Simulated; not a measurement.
The gradient vanishes at this geometry of C4H9N.

```xyz
14

C     -0.8884    -0.4312    -0.3775
N      0.2322     0.2670     0.2120
C      1.4564     0.2377    -0.4137
C      2.6554     0.3236     0.1655
C     -2.1888    -0.0293     0.2844
H     -0.7667    -1.5245    -0.3252
H     -0.9159    -0.1715    -1.4403
H      0.2793     0.1889     1.2177
H      1.3823     0.1809    -1.4973
H      2.7714     0.3749     1.2428
H      3.5494     0.3715    -0.4392
H     -2.3518     1.0464     0.1952
H     -2.1826    -0.2838     1.3483
H     -3.0319    -0.5507    -0.1729
```
Charge 0, spin multiplicity 1.

Problem. A frequency calculation with PBE0-D3(BJ)/def2-TZVP, restricted follows. What does it show?

Solution. Minimum. Modes (cm⁻¹): 85, 124, 216, 269, 426, 482 (the lowest ones). The finite-difference Hessian keeps the D3 coordination weights fixed. Another start of this set ends 0.356 eV lower at this level (CC(C)=CN; C1).
